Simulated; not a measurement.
Reactions of `[GeH3][NH]C1=C[SiH2]1`.

Calculated with an electronic-structure code (gas phase, PBE0-D4/def2-TZVP geometries, no zero-point term in ΔE). CBS: MP2 limit from def2 TZ/QZ plus the TZ coupled-cluster correction, frozen cores. This one scheme is used for every species, atoms too. Open shells (•) are unrestricted, without spin–orbit coupling. Spin–orbit coupling would lower the free atoms: a little for C, Si; clearly for Ge. For Br, Ge outer-core shells are correlated without core-valence functions, so the limit isn't a true one: a few kJ/mol of doubt a bond, and 10 to 20 or more in all where bonds break to atoms. Scalar relativity is left out up to krypton. Each species was taken in one conformer, which may not be the lowest.

Q: Order these by ΔE at CCSD(T)/CBS, lowest first. (Estimate.)
A. `[GeH3][NH]C1=C[SiH2]1` → 2 C• + Ge• + 7 H• + N• + Si•
B. `[GeH3][NH]C1=C[SiH2]1` → `NC1=C[SiH2]1` + `[GeH2]`
C. `[GeH3][NH]C1=C[SiH2]1` + `O[SiH2]S` → `O[SiH2][S][GeH3]` + `NC1=C[SiH2]1`
D. `[GeH3][NH]C1=C[SiH2]1` + `C[SiH2]O` → `C[SiH2][O][GeH3]` + `NC1=C[SiH2]1`
E. `[GeH3][NH]C1=C[SiH2]1` → `[SiH3]/N=[C]1/[CH2][GeH2]1`
F. `[GeH3][NH]C1=C[SiH2]1` + HBr → `BrC1=C[SiH2]1` + `[NH2][GeH3]`
G. `[GeH3][NH]C1=C[SiH2]1` + `CN[SiH2]F` → `C[N]([GeH3])[SiH2]F` + `NC1=C[SiH2]1`
H. `[GeH3][NH]C1=C[SiH2]1` → `N=C=C[SiH2][GeH3]`

A: H (-52.6 kJ/mol), C (-36.1 kJ/mol), D (-25.4 kJ/mol), G (+2.5 kJ/mol), E (+14.0 kJ/mol), F (+28.3 kJ/mol), B (+181.3 kJ/mol), A (+4093.7 kJ/mol).

Largest T1 diagnostic: 0.014, for `[SiH3]/N=[C]1/[CH2][GeH2]1`.

Wall-clock times of runs on species here (2 to 13 atoms): PBE0-D4/def2-TZVP relaxation (14 runs), 2.5 to 83 s each on 2 to 4 threads, plus one NVIDIA H100 GPU for one of the runs; PBE0-D4/def2-TZVP vibrational analysis (11 runs), 3 s to 4 min each on 2 to 4 threads, plus one NVIDIA H100 GPU for one of the runs. They ran on various AMD EPYC, Arm Neoverse and Intel Xeon processors (where recorded). Some hosts and some GPUs were shared, and the program was a development build.
